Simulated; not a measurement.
Species: neutral platinum. Configuration: [Xe] 4f14 5d9 6s1.

Calculated with a radial shooting solver on a logarithmic mesh with Libxc functionals: Dirac Kohn-Sham, PBEsol, spin-unpolarised, spherical densities, finite nucleus; open shells fill j = l - 1/2 first; Fermi nuclear charge, rms radius 5.427 fm.

Energy parts (eV):
total: -501716.17
kinetic: 573609.68
electron-nucleus: -1261348.66
Hartree: 195599.46
exchange-correlation: -9576.65

Orbitals (lengths in bohr, moments of r in powers of bohr; r(max) is where P^2 peaks; r(90%) holds 90 % of the orbital's charge):
| orbital | occ. | eigenvalue (eV) | r(max) | r(90%) | <r^4> |
|---|---|---|---|---|---|
| 1s1/2 | 2 | -78244.38 | 0.01062 | 0.0313 | 4.528e-07 |
| 2s1/2 | 2 | -13736.07 | 0.06146 | 0.112 | 0.00006628 |
| 2p1/2 | 2 | -13170.35 | 0.04533 | 0.0984 | 0.00003947 |
| 2p3/2 | 4 | -11442.46 | 0.05259 | 0.110 | 0.00006036 |
| 3s1/2 | 2 | -3225.950 | 0.1729 | 0.275 | 0.002419 |
| 3p1/2 | 2 | -2970.929 | 0.1615 | 0.266 | 0.002112 |
| 3p3/2 | 4 | -2591.151 | 0.1763 | 0.288 | 0.002890 |
| 3d3/2 | 4 | -2164.566 | 0.1374 | 0.261 | 0.001926 |
| 3d5/2 | 6 | -2082.675 | 0.1415 | 0.267 | 0.002116 |
| 4s1/2 | 2 | -692.6980 | 0.3905 | 0.596 | 0.05490 |
| 4p1/2 | 2 | -584.3598 | 0.3889 | 0.608 | 0.05885 |
| 4p3/2 | 4 | -493.8193 | 0.4195 | 0.656 | 0.08006 |
| 4d3/2 | 4 | -315.9237 | 0.4130 | 0.690 | 0.09715 |
| 4d5/2 | 6 | -299.0839 | 0.4226 | 0.707 | 0.1068 |
| 4f5/2 | 6 | -71.7735 | 0.3825 | 0.828 | 0.2158 |
| 4f7/2 | 8 | -68.3187 | 0.3872 | 0.840 | 0.2294 |
| 5s1/2 | 2 | -101.4816 | 0.8699 | 1.37 | 1.523 |
| 5p1/2 | 2 | -66.8810 | 0.9216 | 1.50 | 2.233 |
| 5p3/2 | 4 | -51.9046 | 1.003 | 1.66 | 3.291 |
| 5d3/2 | 4 | -6.9561 | 1.240 | 2.62 | 22.83 |
| 5d5/2 | 5 | -5.6277 | 1.284 | 2.79 | 29.82 |
| 6s1/2 | 1 | -5.6933 | 2.381 | 4.39 | 162.5 |
| 6p1/2 | 0 | -1.1652 | 3.221 | 7.11 | 1161 |

The highest occupied level is 5d5/2 at -5.628 eV. For comparison, the ionisation energy in NIST's Atomic Spectra Database is 8.959 eV (measured). In exact Kohn-Sham theory the highest level is minus the ionisation energy, but local and semilocal functionals leave it too shallow, through self-interaction and a potential that decays too fast; potentials with the right tail come closer.

Beside tabulated values, note that spin-unpolarised runs miss the spin-polarisation part of the exchange energy of open shells.

Time and hardware: the calculation behind this took 0.2 s of wall time on one thread (processor not recorded).
